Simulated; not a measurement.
Question: These are the eigenvalues of the occupied orbitals of an atom or ion with whole-number occupations (eV). All-electron calculation, Dirac Kohn-Sham, LDA (Slater exchange, VWN5 correlation), spin-unpolarised, spherical densities, point nucleus. Program: a radial shooting solver on a logarithmic mesh with Libxc functionals.

1s1/2: -202823.5
2s1/2: -41608.97
2p1/2: -40296.94
2p3/2: -28203.42
3s1/2: -11184.16
3p1/2: -10610.47
3p3/2: -7674.163
3d3/2: -6888.668
3d5/2: -6403.374
4s1/2: -3222.480
4p1/2: -2953.785
4p3/2: -2111.967
4d3/2: -1728.697
4d5/2: -1596.863
4f5/2: -1094.159
4f7/2: -1055.134
5s1/2: -853.0049
5p1/2: -734.5234
5p3/2: -489.3157
5d3/2: -327.0737
5d5/2: -293.1966
6s1/2: -163.3252
6p1/2: -120.2331
5f5/2: -100.7243
5f7/2: -93.3496
6p3/2: -66.9050
6d3/2: -19.6004
7s1/2: -15.7613
6d5/2: -15.2610
7p1/2: -6.8870
7p3/2: -2.7213

Which element is it, and in what charge state? The configuration may be excited. Open shells, if any, are shared by 2j + 1.

Answer: Z = 114, flerovium, charge 0: Fl in [Rn] 5f14 6d10 7s2 7p2. The list shows which subshells hold electrons but not how many an open one holds; the 1s level, -7453.6 hartree, gives Z - s = 122.1 by -(Z - s)^2/2, which with screening and relativity narrows Z to a few neighbours, and the depths of the outer levels then fix element, charge and occupations together.

The run behind this took 0.4 s (wall time) on one thread (processor not recorded).
